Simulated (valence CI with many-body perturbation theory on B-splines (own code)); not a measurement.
Values are calculated unless marked as measured or tabulated.
**No62+: what each term of the Hamiltonian does**

Method: relativistic CI+MBPT: four valence electrons over a frozen Dirac-Fock core [Kr], radial functions for each j: 9 s, 9 p, 10 d, 8 f, 5 g, 3 h, 1 i, with the one-electron correlation potential Σ1, the two-electron term Σ2, the three-electron term Σ3, Breit, model QED; selected CI, second order for the rest (own B-spline code, finite nucleus).

The last digits are not significant, and no measured levels were compared; by estimate large intervals hold to a few tenths of a per cent, small ones and those within an open d or f shell to about a per cent. The list stops below the first excitations out of the core. Only levels of the ground parity were solved; by the run's estimate the other parity begins above the list, which can be wrong where configurations are misplaced.

Each rung adds one term. CI alone is the Dirac-Coulomb CI over the frozen core; QED comes last and gives the full result, which names the levels. Energies are above (4d3/2^4) J=0 on the same rung, in eV.

Levels are named by their leading jj configuration (3d3/2^4 stands for four electrons in 3d with j = 3/2), which in mixed levels can hold well under half, so a name can repeat and another be missing. Letters in brackets count levels of one name in rising energy.

```csv
Level,CI alone,Σ1,Σ2,Σ3,Breit,QED,Full
(4d3/2^3 4d5/2) J=1,94.00,+0.234,+0.213,+0.073,-1.559,+0.221,93.18
(4d3/2^3 4d5/2) J=4,102.75,+0.237,-0.199,-0.037,-2.055,+0.222,100.92
(4d3/2^3 4d5/2) J=2,104.70,+0.238,-0.117,-0.006,-1.772,+0.223,103.26
(4d3/2^3 4d5/2) J=3,106.64,+0.238,-0.256,-0.048,-1.811,+0.223,104.98
(4d3/2^2 4d5/2^2) J=2 [a],193.16,+0.468,+0.344,+0.075,-3.146,+0.442,191.34
(4d3/2^2 4d5/2^2) J=0,193.46,+0.468,+0.514,-0.023,-3.033,+0.443,191.83
(4d3/2^2 4d5/2^2) J=4 [a],196.45,+0.471,+0.135,+0.039,-3.522,+0.444,194.02
(4d3/2^2 4d5/2^2) J=3 [a],197.23,+0.471,+0.127,-0.003,-3.331,+0.443,194.94
(4d3/2^2 4d5/2^2) J=5,200.35,+0.472,-0.135,-0.023,-3.771,+0.443,197.34
(4d3/2^2 4d5/2^2) J=6,203.02,+0.474,-0.311,-0.014,-4.096,+0.443,199.52
(4d3/2^2 4d5/2^2) J=1,202.86,+0.472,+0.117,-0.034,-3.220,+0.444,200.64
(4d3/2^2 4d5/2^2) J=3 [b],204.55,+0.471,-0.062,-0.052,-3.448,+0.442,201.90
(4d3/2^2 4d5/2^2) J=4 [b],206.06,+0.473,-0.134,-0.153,-3.688,+0.444,203.00
(4d3/2^2 4d5/2^2) J=2 [b],206.49,+0.472,-0.015,-0.053,-3.421,+0.443,203.91
(4d3/2^2 4d5/2^2) J=2 [c],213.71,+0.470,+0.268,-0.119,-3.196,+0.443,211.57
(4d3/2^2 4d5/2^2) J=4 [c],217.56,+0.473,-0.283,-0.128,-3.438,+0.444,214.63
```

The middle columns are the shifts that each term adds.

(1) How does the ionisation energy move along the ladder, and which term matters most?

Answers

(1) CI alone 4233.7, + Σ1 4236.9, + Σ2 4239.9, + Σ3 4239.8, + Breit 4235.4, + QED 4235.7 eV. The largest step is Breit, -4.4 eV. NIST lists 4234 ± 15 eV (theoretical).

Time and hardware: the calculation behind this took 94 s (wall time) on one thread of Intel Xeon 6975P-C (Granite Rapids). The host was shared, so the time is rough.
